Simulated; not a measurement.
Species: neutral californium. Configuration: [Rn] 5f10 7s2.

Calculated with a radial shooting solver on a logarithmic mesh with Libxc functionals: scalar-relativistic Kohn-Sham, r2SCAN, spin-unpolarised, spherical densities, finite nucleus; meta-GGA in the generalised Kohn-Sham scheme; Fermi nuclear charge, rms radius 5.84 fm (estimated from 0.836 A^(1/3) + 0.57 fm); hard spherical wall at 2.5 bohr.

Energy parts (hartree):
part                       energy
total                 -32907.7160
kinetic                39830.9638
electron-nucleus      -84494.3618
Hartree                12288.4051
exchange-correlation    -532.7231

Orbitals (lengths in bohr, moments of r in powers of bohr; r(max) is where P^2 peaks; r(90%) holds 90 % of the orbital's charge):
orbital  occ.  eigenvalue (hartree)       <r^4>    r(max)  r(90%)
1s          2             -4982.719   1.390e-07  0.007210  0.0231
2s          2             -955.0689  0.00001841   0.04368  0.0815
2p          6             -774.3624  0.00001796   0.03806  0.0809
3s          2             -245.3506   0.0006463    0.1241   0.197
3p          6             -195.7713   0.0008125    0.1285   0.210
3d         10             -156.7234   0.0006348    0.1055   0.198
4s          2             -63.92195     0.01263    0.2757   0.413
4p          6             -47.72711     0.01812    0.2976   0.452
4d         10             -32.78315     0.02244    0.3002   0.479
4f         14             -17.49800     0.02356    0.2583   0.486
5s          2             -13.44674      0.2157    0.5653   0.835
5p          6              -8.34340      0.3664    0.6312   0.955
5d         10              -3.32265      0.7458    0.7069    1.15
5f         10               1.17496       2.930    0.8934    1.68
6s          2              -0.91681       4.292     1.213    1.79
6p          6               0.36054       6.314     1.435    1.94
6d          0               1.87205       8.390     1.662    2.05
6f          0               3.96034       8.952     1.856    2.12
7s          2               3.23081       9.915     1.922    2.15
7p          0               4.67072       9.707     1.992    2.17

The highest occupied level is 7s at 87.915 eV. The configuration is held as typed, so some empty levels lie below it. The electron density at the nucleus is 1.149e+07 e/bohr^3 (large components only). Summed over all electrons, <r^2> = 51.35 bohr^2, which gives a Langevin (diamagnetic) susceptibility term of -40.7 x 10^-6 cm^3/mol. The density falls to 0.001 e/bohr^3 at r = 2.45 bohr. The pressure on the wall is 6640 GPa.

Timing: the run behind this needed 0.14 s of wall time on one thread (processor not recorded).
